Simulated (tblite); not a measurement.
Computed values, GFN2-xTB/tblite, gas phase, harmonic and unscaled. This tight-binding method is rough: wavenumbers can miss measured ones by several per cent, in bad cases by 10 to 20. Modes of hydrogen on phosphorus and silicon can be 10 to 20 % off. One conformer each. Thermal functions are those of the rigid rotor and harmonic oscillator, without mixing of conformers.

Task: Order these by their heat capacity Cp at 200 K, highest first (cal/(mol K)).
A. `C1[C@@H](OC)O[C@@H]1F`
B. `C(=O)(C)[C@]1([SiH2][Si@H](F)[SiH2]1)F`
C. `CO[C@@H](C=O)CF`
D. `CC(C)[Si@@H]1N[SiH2]N[Si@H](C)N1`
E. `C1(=O)[C@@H]([C@@H](C1)F)OCF`
F. `C=CC[Si@@](N)(P)N=C`

Result: D (46.7), B (38.1), F (35.4), E (24.1), C (22.9), A (19.9).

```json
{"SMILES": "CC(C)[Si@@H]1N[SiH2]N[Si@H](C)N1", "atoms": "27", "mass (u)": "191.07", "symmetry number": "1", "modes under 300 cm⁻¹": "17", "ZPE (kcal/mol)": "132.1", "S translation (cal/(mol K))": "39.7", "S rotation": "30.2", "S vibration": "40.1", "S": "109.9", "Cp": "46.7"}
{"SMILES": "CC(=O)[C@]1(F)[SiH2][Si@@H](F)[SiH2]1", "atoms": "17", "mass (u)": "181.99", "symmetry number": "1", "modes under 300 cm⁻¹": "10", "ZPE (kcal/mol)": "61.3", "S translation (cal/(mol K))": "39.5", "S rotation": "29.1", "S vibration": "25.3", "S": "94.0", "Cp": "38.1"}
{"SMILES": "C=CC[Si@@](N)(P)N=C", "atoms": "19", "mass (u)": "146.04", "symmetry number": "1", "modes under 300 cm⁻¹": "11", "ZPE (kcal/mol)": "89.4", "S translation (cal/(mol K))": "38.9", "S rotation": "28.6", "S vibration": "29.6", "S": "97.1", "Cp": "35.4"}
{"SMILES": "O=C1C[C@@H](F)[C@H]1OCF", "atoms": "15", "mass (u)": "136.03", "symmetry number": "1", "modes under 300 cm⁻¹": "5", "ZPE (kcal/mol)": "66.0", "S translation (cal/(mol K))": "38.7", "S rotation": "28.0", "S vibration": "16.9", "S": "83.6", "Cp": "24.1"}
{"SMILES": "CO[C@@H](C=O)CF", "atoms": "14", "mass (u)": "106.04", "symmetry number": "1", "modes under 300 cm⁻¹": "6", "ZPE (kcal/mol)": "66.4", "S translation (cal/(mol K))": "37.9", "S rotation": "26.7", "S vibration": "14.0", "S": "78.6", "Cp": "22.9"}
{"SMILES": "CO[C@@H]1C[C@@H](F)O1", "atoms": "14", "mass (u)": "106.04", "symmetry number": "1", "modes under 300 cm⁻¹": "4", "ZPE (kcal/mol)": "67.9", "S translation (cal/(mol K))": "37.9", "S rotation": "26.1", "S vibration": "10.7", "S": "74.7", "Cp": "19.9"}
```

Entropies and Cp are for 200 K and 1 bar.

Timing: 6 timed runs behind this (GFN2-xTB harmonic vibrations; inputs of 14 to 27 atoms) needed 0.25 to 8.9 s of wall time each (median 1.1 s), on one thread of various Arm Neoverse and Intel Xeon processors. The hosts were shared with other jobs, which can slow a run.
